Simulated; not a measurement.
Species: B9- wheel (charge -1, multiplicity 1), formula B9.

**Question.** How many basis functions does frozen-core CCSD(T)/def2-SVPD // PBE0-D3(BJ)/def2-SVP use, how many core orbitals are frozen, and how many electrons are correlated?

**Answer.** 180 basis functions and 9 frozen orbitals, which leaves 28 correlated electrons. Core time is of the order of minutes.
